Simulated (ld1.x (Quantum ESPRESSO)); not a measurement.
## Building the PAW potential for C (PBEsol, scalar-relativistic).

```json
{"Element": "C", "Generator": "ld1.x (Quantum ESPRESSO) 7.5", "Type": "PAW", "Functional": "PBEsol", "Relativity": "scalar-relativistic", "Frozen core": "[He]", "Valence charge": "4", "Reference configuration": "2s2 2p2", "Partial waves": "2s (bound): rcut 0.75, rcutus 0.85 bohr; 2s channel at 4.15 Ry: rcut 0.75, rcutus 0.85 bohr; 2p (bound): rcut 2.35, rcutus 3.05 bohr; 2p channel at 1.35 Ry: rcut 2.35, rcutus 3.05 bohr; 3d channel at 0.15 Ry: rcut 2.50, rcutus 3.05 bohr; 3d channel at 2.2 Ry: rcut 2.50, rcutus 3.05 bohr", "Local potential": "all-electron potential smoothed inside 1.05 bohr (lloc = -2)", "Core correction": "a·sin(br)/r model core, default radius (ld1.x builds one for every PAW set, though the input has nlcc=.false.)", "Augmentation charge": "BESSEL, radius 0.75 bohr"}
```

Problem. Does the generator finish with these settings?

Solution. No. ld1.x (Quantum ESPRESSO) 7.5 stopped with "run_pseudo: Errors in PS-KS equation": the pseudo-atom solver did not find the valence states with the expected number of nodes, which is the usual sign of a ghost state. Before that it printed "Warning: n=1, l=0 expected 0 nodes, found 1".

Time and hardware: the calculation behind this lasted 0.37 s of wall time on one thread (processor not recorded).
